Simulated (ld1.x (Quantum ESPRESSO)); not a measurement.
## Building the PAW potential for Rb (Z = 37) (PBE, fully relativistic).

The input file (ld1.x (Quantum ESPRESSO) 7.5):

```
&input
   title='Rb', zed=37., rel=2, dft='PBE', iswitch=3,
   config='[Kr] 4d0.5 5s0.5 5p0', rel_dist='average',
   nld=5, rlderiv=4.60, eminld=-4.0, emaxld=5.0, deld=0.02
 /
 &inputp
   pseudotype=3, lpaw=.true., tm=.true., lloc=-1, rcloc=2.20,
   nlcc=.true., new_core_ps=.true., rcore=1.75,
   which_augfun='BESSEL', rmatch_augfun=1.85,
   file_pseudopw='Rb.UPF', file_wfcaegen='ae.wfc', file_wfcncgen='nc.wfc', file_beta='beta', file_chi='chi', file_wfcusgen='us.wfc'
 /
6
4S  1  0   2.00   0.00  1.95  2.40  0.0
5S  2  0   0.50   0.00  1.95  2.40  0.0
4P  2  1   6.00   0.00  2.85  3.55  0.0
5P  3  1   0.00   0.00  2.85  3.55  0.0
4D  3  2   0.50   0.00  4.05  4.25  0.0
4D  3  2   0.00   0.55  4.05  4.25  0.0
 &test
   configts(1)='4s2 4p6 4d0.5 5s0.5 5p0'
 /
```

Command:

```bash
ld1.x < Rb.in > Rb.out
```

Output (shortened: banner, matrices, multipoles, cross overlaps and the repeated all-electron block are left out):

```
Program LD1 v.7.5
     --------------------------- All-electron run ----------------------------

     Rb
     dirac relativistic calculation

     atomic number is 37.00
     dft =PBE   lsd =0 sic =0 latt =0  beta=0.20 tr2=1.0E-14
     Exchange-correlation= PBE
                           (   1   4   3   4   0   0   0)
     mesh =1219 r(mesh) = 100.89517 a.u. xmin = -7.00 dx = 0.01250
     1 Ry =  13.60569312 eV, c = 137.03599908

     n l j   nl                  e(Ry)          e(Ha)          e(eV)
     Spin orbit split results
     1 0 0.5 1S 1( 2.00)     -1104.5983      -552.2992    -15028.8258
     2 0 0.5 2S 1( 2.00)      -147.5807       -73.7904     -2007.9381
     2 1 0.5 2P 1( 2.00)      -133.8558       -66.9279     -1821.2016
     2 1 1.5 2P 1( 4.00)      -129.3883       -64.6941     -1760.4173
     3 0 0.5 3S 1( 2.00)       -21.9497       -10.9749      -298.6412
     3 1 0.5 3P 1( 2.00)       -17.0331        -8.5166      -231.7476
     3 1 1.5 3P 1( 4.00)       -16.3621        -8.1810      -222.6171
     4 0 0.5 4S 1( 2.00)        -2.3989        -1.1994       -32.6381
     4 1 0.5 4P 1( 2.00)        -1.2722        -0.6361       -17.3090
     4 1 1.5 4P 1( 4.00)        -1.2075        -0.6038       -16.4294
     3 2 1.5 3D 1( 4.00)        -7.7626        -3.8813      -105.6149
     3 2 2.5 3D 1( 6.00)        -7.6486        -3.8243      -104.0649
     4 2 1.5 4D 1( 0.20)        -0.0288        -0.0144        -0.3912
     4 2 2.5 4D 1( 0.30)        -0.0284        -0.0142        -0.3858
     5 0 0.5 5S 1( 0.50)        -0.1943        -0.0971        -2.6432
     5 1 0.5 5P 1( 0.00)        -0.0825        -0.0413        -1.1228
     5 1 1.5 5P 1( 0.00)        -0.0803        -0.0402        -1.0926
     Averaged results
     1 0     1S 1( 2.00)     -1104.5983      -552.2992    -15028.8258
     2 0     2S 1( 2.00)      -147.5807       -73.7904     -2007.9381
     2 1     2P 1( 6.00)      -130.8775       -65.4387     -1780.6788
     3 0     3S 1( 2.00)       -21.9497       -10.9749      -298.6412
     3 1     3P 1( 6.00)       -16.5857        -8.2929      -225.6606
     4 0     4S 1( 2.00)        -2.3989        -1.1994       -32.6381
     4 1     4P 1( 6.00)        -1.2291        -0.6145       -16.7226
     3 2     3D 1(10.00)        -7.6942        -3.8471      -104.6849
     4 2     4D 1( 0.50)        -0.0285        -0.0143        -0.3880
     5 0     5S 1( 0.50)        -0.1943        -0.0971        -2.6432
     5 1     5P 1( 0.00)        -0.0810        -0.0405        -1.1026

     final scf error:  8.4E-15 reached in  38 iterations

     Etot =   -5962.828099 Ry,   -2981.414049 Ha,  -81128.409254 eV

     Ekin =    6132.705143 Ry,    3066.352571 Ha,   83439.704188 eV
     Encl =  -14395.416861 Ry,   -7197.708431 Ha, -195859.624189 eV
     Eh   =    2501.456687 Ry,    1250.728343 Ha,   34034.052042 eV
     Exc  =    -201.573067 Ry,    -100.786534 Ha,   -2742.541294 eV

     normalization and overlap integrals

     s(1S/1S) =  1.000000  <r> =   0.0403  <r2> =    0.0022  r(max) =   0.0264
     s(2S/2S) =  1.000000  <r> =   0.1776  <r2> =    0.0372  r(max) =   0.1498
     s(2P/2P) =  1.000000  <r> =   0.1523  <r2> =    0.0285  r(max) =   0.1181
     s(2P/2P) =  1.000000  <r> =   0.1563  <r2> =    0.0299  r(max) =   0.1211
     s(3S/3S) =  1.000000  <r> =   0.5104  <r2> =    0.2994  r(max) =   0.4500
     s(3P/3P) =  1.000000  <r> =   0.5116  <r2> =    0.3062  r(max) =   0.4389
     s(3P/3P) =  1.000000  <r> =   0.5221  <r2> =    0.3186  r(max) =   0.4500
     s(4S/4S) =  1.000000  <r> =   1.4556  <r2> =    2.4173  r(max) =   1.2543
     s(4P/4P) =  1.000000  <r> =   1.6990  <r2> =    3.3523  r(max) =   1.4037
     s(4P/4P) =  1.000000  <r> =   1.7376  <r2> =    3.5078  r(max) =   1.4392
     s(3D/3D) =  1.000000  <r> =   0.5231  <r2> =    0.3354  r(max) =   0.3922
     s(3D/3D) =  1.000000  <r> =   0.5269  <r2> =    0.3402  r(max) =   0.3922
     s(4D/4D) =  1.000000  <r> =   8.8581  <r2> =  102.2049  r(max) =   6.6133
     s(4D/4D) =  1.000000  <r> =   8.9695  <r2> =  104.4884  r(max) =   6.6965
     s(5S/5S) =  1.000000  <r> =   5.1445  <r2> =   30.5493  r(max) =   4.2168
     s(5P/5P) =  1.000000  <r> =   7.5531  <r2> =   66.2681  r(max) =   6.1354
     s(5P/5P) =  1.000000  <r> =   7.6912  <r2> =   68.6454  r(max) =   6.2908

     ------------------------ End of All-electron run ------------------------

     --------------------- Generating PAW atomic setup --------------------

      Generating local potential from pseudized AE potential:
      Matching radius rcloc =   2.2000

      Local pseudo, rcloc= 2.201 Estimated cut-off energy=     5.13 Ry

      Computing core charge for nlcc:

       r > 1.76 : true rho core
      Core charge pseudized with two Bessel functions
      Integrated core pseudo-charge :   0.74

     Fully relativistic calculation: |psi|^2

     Wfc 4S LC norm =  0.99984505 SC norm =  0.00015494 missing  0.00000000
     Speed at rcutus      0.405 a.u.,  v/c =  0.002956,  (v/c)^2 = -0.00000874

     Wfc 5S LC norm =  0.99998710 SC norm =  0.00001208 missing  0.00000082
     Speed at rcutus      0.239 a.u.,  v/c =  0.001746,  (v/c)^2 =  0.00000305

     Wfc 4P LC norm =  0.99988466 SC norm =  0.00011533 missing  0.00000000
     Speed at rcutus      0.150 a.u.,  v/c =  0.001097,  (v/c)^2 = -0.00000120

     Wfc 4P LC norm =  0.99988920 SC norm =  0.00011078 missing  0.00000001
     Speed at rcutus      0.154 a.u.,  v/c =  0.001124,  (v/c)^2 = -0.00000126

     Wfc 5P LC norm =  0.99999445 SC norm =  0.00000541 missing  0.00000015
     Speed at rcutus      0.163 a.u.,  v/c =  0.001189,  (v/c)^2 =  0.00000141

     Wfc 5P LC norm =  0.99999463 SC norm =  0.00000418 missing  0.00000119
     Speed at rcutus      0.155 a.u.,  v/c =  0.001131,  (v/c)^2 =  0.00000128

     Wfc 4D LC norm =  0.99999382 SC norm =  0.00000579 missing  0.00000040
     Speed at rcutus      0.161 a.u.,  v/c =  0.001175,  (v/c)^2 =  0.00000138

     Wfc 4D LC norm =  0.99999406 SC norm =  0.00000449 missing  0.00000145
     Speed at rcutus      0.159 a.u.,  v/c =  0.001162,  (v/c)^2 =  0.00000135
      Wfc-us  4S rcutus= 2.373  Estimated cut-off energy=     9.65 Ry
      Wfc-us  5S rcutus= 2.373  Estimated cut-off energy=    19.58 Ry
      Wfc-us  4P rcutus= 3.540  Estimated cut-off energy=     7.01 Ry
      Wfc-us  4P rcutus= 3.540  Estimated cut-off energy=     6.98 Ry
      Wfc-us  5P rcutus= 3.540  Estimated cut-off energy=    13.24 Ry
      Wfc-us  5P rcutus= 3.540  Estimated cut-off energy=    13.20 Ry
      Wfc-us  4D rcutus= 4.217  Estimated cut-off energy=     6.17 Ry
      Wfc-us  4D rcutus= 4.217  Estimated cut-off energy=     6.16 Ry
      Wfc-us  4D rcutus= 4.217  Estimated cut-off energy=    11.50 Ry
      Wfc-us  4D rcutus= 4.217  Estimated cut-off energy=    11.46 Ry

     Required augmentation: BESSEL   radius:    1.850000
     Suggested rho cutoff for augmentation:  28.36 Ry

     Estimated PAW energy = -240.041493 Ryd

     ------------------- End of pseudopotential generation -------------------

     Computing logarithmic derivative in   4.57383
     Computing logarithmic derivative in   4.57383
     Computing the partial wave expansion
     R is outside the sphere for l=    0 j= 0.50
     R is outside the sphere for l=    0 j= 0.50
     R is outside the sphere for l=    1 j= 0.50
     R is outside the sphere for l=    1 j= 0.50
     R is outside the sphere for l=    1 j= 1.50
     R is outside the sphere for l=    1 j= 1.50
     R is outside the sphere for l=    2 j= 1.50
     R is outside the sphere for l=    2 j= 1.50
     R is outside the sphere for l=    2 j= 2.50
     R is outside the sphere for l=    2 j= 2.50

     ---------------------- Testing the pseudopotential ----------------------

     Rb
     dirac relativistic calculation

     atomic number is 37.00   valence charge is  9.00
     dft = SLA  PW   PBX  PBC   lsd =0 sic =0 latt =0  beta=0.20 tr2=1.0E-14
     mesh =1219 r(mesh) = 100.89517 xmin = -7.00 dx = 0.01250

     n l  j  nl             e AE (Ry)       e PS (Ry)    De AE-PS (Ry)
     1 0 0.5 4S   1( 2.00)       -2.39885       -2.39885        0.00000
     2 1 0.5 4P   1( 2.00)       -1.27219       -1.27219        0.00000
     2 1 1.5 4P   1( 4.00)       -1.20754       -1.20754        0.00000
     3 2 1.5 4D   1( 0.20)       -0.02875       -0.02875        0.00000
     3 2 2.5 4D   1( 0.30)       -0.02835       -0.02835        0.00000
     2 0 0.5 5S   1( 0.50)       -0.19427       -0.19427       -0.00000
     3 1 0.5 5P   1( 0.00)       -0.08252       -0.08252       -0.00000
     3 1 1.5 5P   1( 0.00)       -0.08030       -0.08030        0.00000

     eps = 8.6E-15  iter =  7

     Etot =   -5962.828099 Ry,   -2981.414049 Ha,  -81128.409254 eV
     Etotps =  -240.041491 Ry,    -120.020746 Ha,   -3265.930868 eV

     Ekin =      75.827333 Ry,      37.913666 Ha,    1031.683420 eV
     Encl =    -152.430080 Ry,     -76.215040 Ha,   -2073.916898 eV
     Ehrt =      38.134323 Ry,      19.067162 Ha,     518.843896 eV
     Ecxc =    -201.573067 Ry,    -100.786533 Ha,   -2742.541287 eV
     (Ecc =      -0.563577 Ry,      -0.281788 Ha,      -7.667849 eV)

     ---------------------- End of pseudopotential test ----------------------
```

Generation and configuration tests took about 3.2 s on one core of a shared server CPU.

Transferability test of the new file with ld1.x, input:

```
&input
   title='Rb', zed=37., rel=2, dft='PBE', iswitch=2,
   config='[Kr] 4d0.5 5s0.5 5p0', rel_dist='average'
 /
 &test
   file_pseudo='Rb.UPF', nconf=8,
   configts(1)='4s2 4p6 4d0.5 5s0.5 5p0',
   configts(2)='4s2 4p6 4d0 5s1 5p0',
   configts(3)='4s2 4p6 4d0 5s0 5p0',
   configts(4)='4s2 4p6 4d0 5s0.5 5p0',
   configts(5)='4s1 4p6 4d0 5s1 5p0',
   configts(6)='4s2 4p5 4d0 5s1 5p0',
   configts(7)='4s2 4p6 4d0 5s0 5p1',
   configts(8)='4s2 4p6 4d1 5s0 5p0'
 /
```

```bash
ld1.x < Rb.test.in > Rb.test.out
```

Pseudopotential blocks of its output, shortened (energy terms left out; the distinct warnings before each block abridged to one line each):

```
     ---------------------- Testing the pseudopotential ----------------------

     n l  j  nl             e AE (Ry)       e PS (Ry)    De AE-PS (Ry)
     1 0 0.5 4S   1( 2.00)       -2.39885       -2.39885        0.00000
     2 1 0.5 4P   1( 2.00)       -1.27219       -1.27219        0.00000
     2 1 1.5 4P   1( 4.00)       -1.20754       -1.20754        0.00000
     3 2 1.5 4D   1( 0.20)       -0.02875       -0.02875        0.00000
     3 2 2.5 4D   1( 0.30)       -0.02835       -0.02835        0.00000
     2 0 0.5 5S   1( 0.50)       -0.19427       -0.19427       -0.00000
     3 1 0.5 5P   1( 0.00)       -0.08252       -0.08252       -0.00000
     3 1 1.5 5P   1( 0.00)       -0.08030       -0.08030        0.00000

     eps = 8.6E-15  iter =  7

     Etot =   -5962.828099 Ry,   -2981.414049 Ha,  -81128.409254 eV
     Etotps =  -240.041491 Ry,    -120.020746 Ha,   -3265.930868 eV

     ---------------------- End of pseudopotential test ----------------------

          Warning: n=3, l=2 expected 0 nodes, found 2
     ---------------------- Testing the pseudopotential ----------------------

     n l  j  nl             e AE (Ry)       e PS (Ry)    De AE-PS (Ry)
     1 0 0.5 4S   1( 2.00)       -2.34319       -2.34552        0.00233
     2 1 0.5 4P   1( 2.00)       -1.21684       -1.21815        0.00131
     2 1 1.5 4P   1( 4.00)       -1.15226       -1.15352        0.00126
     3 2 1.5 4D   1( 0.00)       -1.20155       -1.20155        0.00000
     3 2 2.5 4D   1( 0.00)       -1.20122       -1.20122        0.00000
     2 0 0.5 5S   1( 1.00)       -0.16400       -0.16408        0.00008
     3 1 0.5 5P   1( 0.00)       -0.05650       -0.05679        0.00029
     3 1 1.5 5P   1( 0.00)       -0.05434       -0.05460        0.00026

     eps = 5.7E-15  iter = 20

     Etot =   -5962.910185 Ry,   -2981.455092 Ha,  -81129.526094 eV
     Etotps =  -240.123600 Ry,    -120.061800 Ha,   -3267.048019 eV
     dEtot_ae =      -0.082086 Ry
     dEtot_ps =      -0.082109 Ry,   Delta E=       0.000023 Ry

     ---------------------- End of pseudopotential test ----------------------

          ---------------------- Testing the pseudopotential ----------------------

     n l  j  nl             e AE (Ry)       e PS (Ry)    De AE-PS (Ry)
     1 0 0.5 4S   1( 2.00)       -2.76483       -2.76221       -0.00263
     2 1 0.5 4P   1( 2.00)       -1.63514       -1.63368       -0.00146
     2 1 1.5 4P   1( 4.00)       -1.56995       -1.56855       -0.00140
     3 2 1.5 4D   1( 0.00)       -0.27644       -0.26159       -0.01485  !
     3 2 2.5 4D   1( 0.00)       -0.27418       -0.26136       -0.01282  !
     2 0 0.5 5S   1( 0.00)       -0.44447       -0.44444       -0.00002
     3 1 0.5 5P   1( 0.00)       -0.26836       -0.27451        0.00615  !
     3 1 1.5 5P   1( 0.00)       -0.26250       -0.26763        0.00513  !

     eps = 3.7E-15  iter = 14

     Etot =   -5962.604883 Ry,   -2981.302441 Ha,  -81125.372250 eV
     Etotps =  -239.818300 Ry,    -119.909150 Ha,   -3262.894191 eV
     dEtot_ae =       0.223216 Ry
     dEtot_ps =       0.223192 Ry,   Delta E=       0.000024 Ry

     ---------------------- End of pseudopotential test ----------------------

          ---------------------- Testing the pseudopotential ----------------------

     n l  j  nl             e AE (Ry)       e PS (Ry)    De AE-PS (Ry)
     1 0 0.5 4S   1( 2.00)       -2.53882       -2.53908        0.00026
     2 1 0.5 4P   1( 2.00)       -1.41135       -1.41149        0.00014
     2 1 1.5 4P   1( 4.00)       -1.34657       -1.34670        0.00014
     3 2 1.5 4D   1( 0.00)       -0.12178       -0.11453       -0.00725  !
     3 2 2.5 4D   1( 0.00)       -0.12063       -0.11351       -0.00712  !
     2 0 0.5 5S   1( 0.50)       -0.30289       -0.30288       -0.00001
     3 1 0.5 5P   1( 0.00)       -0.16760       -0.16807        0.00047
     3 1 1.5 5P   1( 0.00)       -0.16409       -0.16449        0.00039

     eps = 2.4E-15  iter = 23

     Etot =   -5962.794183 Ry,   -2981.397092 Ha,  -81127.947811 eV
     Etotps =  -240.007573 Ry,    -120.003787 Ha,   -3265.469389 eV
     dEtot_ae =       0.033915 Ry
     dEtot_ps =       0.033918 Ry,   Delta E=      -0.000003 Ry

     ---------------------- End of pseudopotential test ----------------------
```

The test run then stopped with an error in new_paw_hamiltonian: “negative rho”.
